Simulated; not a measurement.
Trial structure: BF2, start shape: linear.

```xyz
3

B      0.0000     0.0000     0.0000
F      0.0000     0.0000     1.4801
F      0.0000     0.0000    -1.4801
```
Charge 0, spin multiplicity 2.

Method: PBE/def2-TZVP, unrestricted as run.

After 5 energy evaluations the energy has fallen by 0.54 eV and the intended bonds are there, in a shape that is linear. The end point (D∞h): saddle of order 2, 1456i, 1456i cm⁻¹. The lowest imaginary mode moves mainly B1. The symmetry of the start probably held the run here.
Pushed off the saddle, the structure relaxes by a further 2.01 eV and now the bonds are those of the previous point, in a shape that is bent, 121° (now against before: sorted bond angles differing by up to 59°). The end point (C2v): minimum.

Final geometry:
```xyz
3

B      0.4592     0.0000     0.0000
F     -0.1865     0.0000     1.1507
F     -0.1865     0.0000    -1.1507
```

At the end point <S²> = 0.75. Bonds are judged by distance (1.2 times the sum of covalent radii, 1.32 for bridging hydrogen, 1.5 where pieces are held stiffly; atoms across a flat four-ring of two O, N, S or halogen bridges, and doubly bridged s-block atoms, are not joined).
